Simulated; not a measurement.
Tb4+, configuration [Kr] 4d10 4f7 5s1.5 5p6 5d0.5 (fractional occupations, a model configuration).

Calculated with a radial shooting solver on a logarithmic mesh with Libxc functionals: scalar-relativistic Kohn-Sham, PBEsol, spin-polarised, spherical densities, finite nucleus; open shells are filled with parallel spins first (spin-orbit coupling, left out, can overturn this in heavy ions); Fermi nuclear charge, rms radius 5.06 fm.

Energy parts (hartree):
total: -11700.2899
kinetic: 12590.4957
electron-nucleus: -28475.2153
Hartree: 4434.8351
exchange-correlation: -250.4054

Orbitals (lengths in bohr, moments of r in powers of bohr):
| orbital | occ. | eigenvalue (hartree) | <1/r> |
|---|---|---|---|
| 1s up | 1 | -1906.735 | 73.06 |
| 1s down | 1 | -1906.733 | 73.06 |
| 2s up | 1 | -317.8036 | 16.96 |
| 2s down | 1 | -317.7981 | 16.96 |
| 2p up | 3 | -282.6855 | 15.80 |
| 2p down | 3 | -282.6810 | 15.80 |
| 3s up | 1 | -72.16828 | 6.230 |
| 3s down | 1 | -72.05451 | 6.237 |
| 3p up | 3 | -61.33581 | 5.849 |
| 3p down | 3 | -61.22255 | 5.856 |
| 3d up | 5 | -47.18969 | 5.549 |
| 3d down | 5 | -47.10175 | 5.556 |
| 4s up | 1 | -16.02797 | 2.636 |
| 4s down | 1 | -15.77936 | 2.634 |
| 4p up | 3 | -12.44777 | 2.423 |
| 4p down | 3 | -12.20176 | 2.421 |
| 4d up | 5 | -7.52891 | 2.143 |
| 4d down | 5 | -7.28540 | 2.139 |
| 4f up | 7 | -2.15528 | 1.649 |
| 4f down | 0 | -1.92585 | 1.622 |
| 5s up | 1 | -3.53590 | 1.059 |
| 5s down | 0.5 | -3.39123 | 1.040 |
| 5p up | 3 | -2.60304 | 0.9180 |
| 5p down | 3 | -2.48706 | 0.8966 |
| 5d up | 0.5 | -1.44123 | 0.6824 |
| 5d down | 0 | -1.37116 | 0.6593 |

The highest occupied level is 5d up at -39.218 eV. The configuration is held as typed, so some empty levels lie below it. Summed over all electrons, <r^2> = 32.37 bohr^2, which gives a Langevin (diamagnetic) susceptibility term of -25.6 x 10^-6 cm^3/mol. Spin moment in Bohr magnetons: 8. The spin density at the nucleus is 179.0 e/bohr^3 (1s 0.6, 2s -1.3, 3s -19.5, 4s 3.9, 5s 195.3). The density falls to 0.001 e/bohr^3 at r = 3.16 bohr.

The run behind this took 0.33 s (wall time) on one thread (processor not recorded).
